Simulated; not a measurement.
## Molecular dynamics of Ca10HC

Input file:

```yaml
accuracy: low
crystal:
  lattice:
    - [7.891312, 0.0, 0.0]
    - [0.0, 7.891312, 0.0]
    - [0.0, 0.0, 25.16]
  atoms:
    - { symbol: Ca, position: [0.0, 0.0, 0.0397456] }
    - { symbol: Ca, position: [0.5, 0.0, 0.0397456] }
    - { symbol: Ca, position: [0.0, 0.5, 0.0397456] }
    - { symbol: Ca, position: [0.5, 0.5, 0.0397456] }
    - { symbol: Ca, position: [0.25, 0.25, 0.1506359] }
    - { symbol: Ca, position: [0.75, 0.25, 0.1506359] }
    - { symbol: Ca, position: [0.25, 0.75, 0.1506359] }
    - { symbol: Ca, position: [0.75, 0.75, 0.1506359] }
    - { symbol: Ca, position: [0.0, 0.0, 0.2615262] }
    - { symbol: Ca, position: [0.5, 0.0, 0.2615262] }
    - { symbol: Ca, position: [0.0, 0.5, 0.2615262] }
    - { symbol: Ca, position: [0.5, 0.5, 0.2615262] }
    - { symbol: Ca, position: [0.25, 0.25, 0.3724165] }
    - { symbol: Ca, position: [0.75, 0.25, 0.3724165] }
    - { symbol: Ca, position: [0.25, 0.75, 0.3724165] }
    - { symbol: Ca, position: [0.75, 0.75, 0.3724165] }
    - { symbol: Ca, position: [0.0, 0.0, 0.4833068] }
    - { symbol: Ca, position: [0.5, 0.0, 0.4833068] }
    - { symbol: Ca, position: [0.0, 0.5, 0.4833068] }
    - { symbol: Ca, position: [0.5, 0.5, 0.4833068] }
    - { symbol: C, position: [0.499367, 0.0055216, 0.6777707] }
    - { symbol: C, position: [0.601527, 0.1347578, 0.6777707] }
    - { symbol: H, position: [0.4443578, -0.0640671, 0.7095672] }
    - { symbol: H, position: [0.6565362, 0.2043465, 0.7095672] }
basis:
  ecutwfc: 420.0
kpoints:
  mp_grid: { grid: [2, 2, 1] }
hamiltonian:
  xc: pbe
scf:
  occupations: { method: fermi_dirac, width: 0.15 }
  lower_state_search: "off"
md:
  timestep: 0.5
  n_steps: 330
  ensemble: nve
  initial_velocities: zero
  seed: 880695
  initial_site_velocities:
    - { site: 20, velocity: [0.015651, 0.0, -0.018653] }
    - { site: 21, velocity: [0.015651, 0.0, -0.018653] }
    - { site: 22, velocity: [0.015651, 0.0, -0.018653] }
    - { site: 23, velocity: [0.015651, 0.0, -0.018653] }
  constraints: [{ sites: [0, 1, 2, 3] }]
```

Run as:

```bash
$ dft run input.yaml --threads 4 --pin off --max-ram 10240MiB --backend cpu --events-out ev --progress --plain --runs-dir out
```

It starts from an unrelaxed structure (largest force component 4.50 eV/Å).

Output, in part (step lines):

```
md step     0: t =     0.00 fs  T =   309.5 K  F+E_penalty+E_count = -36864.71279386 eV  E_kin = 0.799998 eV  conserved = -36863.91279541 eV  (17 SCF iters)
md step     1: t =     0.50 fs  T =   314.2 K  F+E_penalty+E_count = -36864.72507050 eV  E_kin = 0.812152 eV  conserved = -36863.91291875 eV  (8 SCF iters)
md step     2: t =     1.00 fs  T =   326.6 K  F+E_penalty+E_count = -36864.75751371 eV  E_kin = 0.844273 eV  conserved = -36863.91324104 eV  (8 SCF iters)
md step     3: t =     1.50 fs  T =   344.8 K  F+E_penalty+E_count = -36864.80507754 eV  E_kin = 0.891419 eV  conserved = -36863.91365849 eV  (8 SCF iters)
md step     4: t =     2.00 fs  T =   366.4 K  F+E_penalty+E_count = -36864.86121209 eV  E_kin = 0.947155 eV  conserved = -36863.91405691 eV  (8 SCF iters)
md step     5: t =     2.50 fs  T =   388.9 K  F+E_penalty+E_count = -36864.91967325 eV  E_kin = 1.005318 eV  conserved = -36863.91435533 eV  (4 SCF iters)
md step     6: t =     3.00 fs  T =   410.5 K  F+E_penalty+E_count = -36864.97585247 eV  E_kin = 1.061332 eV  conserved = -36863.91452024 eV  (3 SCF iters)
md step     7: t =     3.50 fs  T =   430.4 K  F+E_penalty+E_count = -36865.02735244 eV  E_kin = 1.112794 eV  conserved = -36863.91455801 eV  (3 SCF iters)
[... lines left out ...]
md step   330: t =   165.00 fs  T =   913.9 K  F+E_penalty+E_count = -36866.27685775 eV  E_kin = 2.362742 eV  conserved = -36863.91411574 eV  (7 SCF iters)
```

The steps, from the saved trajectory:

```json
{"time (fs)": "0", "T (K)": "309", "potential energy less start (eV)": "0.000", "conserved less start (meV/atom)": "0.00"}
{"time (fs)": "5.5", "T (K)": "499", "potential energy less start (eV)": "-0.491", "conserved less start (meV/atom)": "-0.05"}
{"time (fs)": "11", "T (K)": "822", "potential energy less start (eV)": "-1.327", "conserved less start (meV/atom)": "-0.10"}
{"time (fs)": "16.5", "T (K)": "664", "potential energy less start (eV)": "-0.917", "conserved less start (meV/atom)": "-0.04"}
{"time (fs)": "22", "T (K)": "527", "potential energy less start (eV)": "-0.564", "conserved less start (meV/atom)": "-0.07"}
{"time (fs)": "27.5", "T (K)": "366", "potential energy less start (eV)": "-0.147", "conserved less start (meV/atom)": "-0.03"}
{"time (fs)": "33", "T (K)": "603", "potential energy less start (eV)": "-0.762", "conserved less start (meV/atom)": "-0.10"}
{"time (fs)": "38.5", "T (K)": "820", "potential energy less start (eV)": "-1.322", "conserved less start (meV/atom)": "-0.12"}
{"time (fs)": "44", "T (K)": "692", "potential energy less start (eV)": "-0.991", "conserved less start (meV/atom)": "-0.06"}
{"time (fs)": "49.5", "T (K)": "485", "potential energy less start (eV)": "-0.456", "conserved less start (meV/atom)": "-0.08"}
{"time (fs)": "55", "T (K)": "393", "potential energy less start (eV)": "-0.217", "conserved less start (meV/atom)": "-0.05"}
{"time (fs)": "60.5", "T (K)": "557", "potential energy less start (eV)": "-0.641", "conserved less start (meV/atom)": "-0.06"}
{"time (fs)": "66", "T (K)": "834", "potential energy less start (eV)": "-1.360", "conserved less start (meV/atom)": "-0.13"}
{"time (fs)": "71.5", "T (K)": "765", "potential energy less start (eV)": "-1.179", "conserved less start (meV/atom)": "-0.07"}
{"time (fs)": "77", "T (K)": "610", "potential energy less start (eV)": "-0.779", "conserved less start (meV/atom)": "-0.09"}
{"time (fs)": "82.5", "T (K)": "437", "potential energy less start (eV)": "-0.331", "conserved less start (meV/atom)": "-0.05"}
{"time (fs)": "88", "T (K)": "533", "potential energy less start (eV)": "-0.578", "conserved less start (meV/atom)": "-0.05"}
{"time (fs)": "93.5", "T (K)": "790", "potential energy less start (eV)": "-1.244", "conserved less start (meV/atom)": "-0.08"}
{"time (fs)": "99", "T (K)": "816", "potential energy less start (eV)": "-1.309", "conserved less start (meV/atom)": "-0.04"}
{"time (fs)": "104.5", "T (K)": "798", "potential energy less start (eV)": "-1.265", "conserved less start (meV/atom)": "-0.06"}
{"time (fs)": "110", "T (K)": "672", "potential energy less start (eV)": "-0.938", "conserved less start (meV/atom)": "-0.04"}
{"time (fs)": "115.5", "T (K)": "697", "potential energy less start (eV)": "-1.004", "conserved less start (meV/atom)": "-0.05"}
{"time (fs)": "121", "T (K)": "836", "potential energy less start (eV)": "-1.362", "conserved less start (meV/atom)": "-0.04"}
{"time (fs)": "126.5", "T (K)": "1109", "potential energy less start (eV)": "-2.070", "conserved less start (meV/atom)": "-0.09"}
{"time (fs)": "132", "T (K)": "983", "potential energy less start (eV)": "-1.742", "conserved less start (meV/atom)": "-0.05"}
{"time (fs)": "137.5", "T (K)": "887", "potential energy less start (eV)": "-1.496", "conserved less start (meV/atom)": "-0.07"}
{"time (fs)": "143", "T (K)": "761", "potential energy less start (eV)": "-1.167", "conserved less start (meV/atom)": "-0.04"}
{"time (fs)": "148.5", "T (K)": "850", "potential energy less start (eV)": "-1.399", "conserved less start (meV/atom)": "-0.09"}
{"time (fs)": "154", "T (K)": "787", "potential energy less start (eV)": "-1.236", "conserved less start (meV/atom)": "-0.06"}
{"time (fs)": "159.5", "T (K)": "721", "potential energy less start (eV)": "-1.066", "conserved less start (meV/atom)": "-0.04"}
{"time (fs)": "165", "T (K)": "914", "potential energy less start (eV)": "-1.564", "conserved less start (meV/atom)": "-0.06"}
```

The run went to its last step. The conserved energy stayed within 0.17 meV per atom of its start (net change -0.055 meV per atom), so the integration is sound. A run of 0.17 ps of so small a system gives no equilibrium averages. Limits of this set-up: coarse k mesh, slab without dipole correction, no dispersion correction for a molecule that may bind weakly, low accuracy level.

Mean squared displacements from the first frame to the last: Ca 0.01 Å², C 18.59 Å², H 16.49 Å².

Last frame:

```xyz
24
Lattice="7.8913 0.0000 0.0000 0.0000 7.8913 0.0000 0.0000 0.0000 25.1600" Properties=species:S:1:pos:R:3
Ca 0.000 0.000 1.000
Ca 3.946 0.000 1.000
Ca 0.000 3.946 1.000
Ca 3.946 3.946 1.000
Ca 1.972 1.975 3.684
Ca 5.920 1.975 3.686
Ca 1.973 5.916 3.684
Ca 5.918 5.917 3.685
Ca 0.004 0.000 6.563
Ca 3.943 0.001 6.550
Ca 0.002 3.946 6.572
Ca 3.945 3.947 6.569
Ca 2.004 1.962 9.389
Ca 5.906 1.978 9.343
Ca 1.989 5.936 9.400
Ca 5.908 5.923 9.354
Ca 0.101 -0.113 11.939
Ca 4.214 0.040 12.370
Ca -0.026 3.845 12.031
Ca 3.947 3.976 12.007
C 6.189 -0.005 13.205
C 6.627 1.497 13.366
H 5.551 -0.418 14.057
H 5.856 1.820 14.127
```

Time of the run: 50 min on 4 threads of Intel(R) Xeon(R) Platinum 8375C CPU @ 2.90GHz (Ice Lake), with other jobs on the host, peak memory 4.2 GiB.
